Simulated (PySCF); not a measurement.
Spin states and ions at one geometry of Pb(CN)2

PySCF 2.14.0, RKS TPSS, Pb def2-SVP with ECP60, C def2-SVP, N def2-SVP; non-relativistic Hamiltonian with scalar-relativistic core potentials where named; density fitting; no spin-orbit coupling; singlets restricted, open shells unrestricted. The geometry is relaxed for charge 0, singlet, vacuum:

```xyz
5

Pb    0.2394    1.4662    0.0000
C    -0.0184   -0.1125    1.6570
N    -0.1328   -0.8133    2.5940
C    -0.0184   -0.1125   -1.6570
N    -0.1328   -0.8133   -2.5940
```

Energies count from the relaxed state; an electron taken off or put on is at rest in vacuum. Charges and spins are Mulliken's.

Question: Order these states by energy, lowest first.
A. charge 0, triplet, vacuum
B. charge +1, doublet, vacuum
C. charge -1, doublet, vacuum
D. charge 0, singlet, vacuum

Answer: C (-2.18 eV), D (0.00 eV), A (2.77 eV), B (10.38 eV).

Question: How do charge and spin on the first atom follow?

Answer: 
| state | spin squared | charge on Pb1 (e) | spin on Pb1 (e) | dipole about the centre of mass (D) |
| --- | --- | --- | --- | --- |
| charge 0, singlet, vacuum | 0.00 | 0.80 | 0.00 | 6.47 |
| charge 0, triplet, vacuum | 2.00 | 0.50 | 1.26 | 4.95 |
| charge +1, doublet, vacuum | 0.76 | 1.19 | 0.21 | 3.07 |
| charge -1, doublet, vacuum | 0.75 | 0.01 | 0.95 | 7.12 |

With an electron taken off (doublet) the charges change, summed by element, by Pb +0.39 e, C +0.25 e, N +0.36 e. The vertical ionisation energy is 10.38 eV, against −ε(HOMO) = 7.61 eV of the relaxed state. The level lies 2.8 eV too high, as is usual for semilocal functionals and global hybrids, which keep a self-interaction error.

With an electron put on (doublet) the charges change, summed by element, by Pb -0.78 e, C +0.04 e, N -0.26 e. The vertical electron affinity is 2.18 eV, against −ε(LUMO) = 4.72 eV of the relaxed state. The basis has no diffuse functions, which an added electron needs. The added electron's level lies above zero.

Open shells may have lower solutions than those found.

No frequency check is given that shows the relaxed geometry to be a minimum.

Time and hardware: 5 timed runs behind this (inputs of 5 atoms) took 2.7 to 56 s of wall time each (median 4 s), on 2 threads of Intel Xeon Platinum 8581C (Emerald Rapids). The hosts were shared with other jobs, which can slow a run.
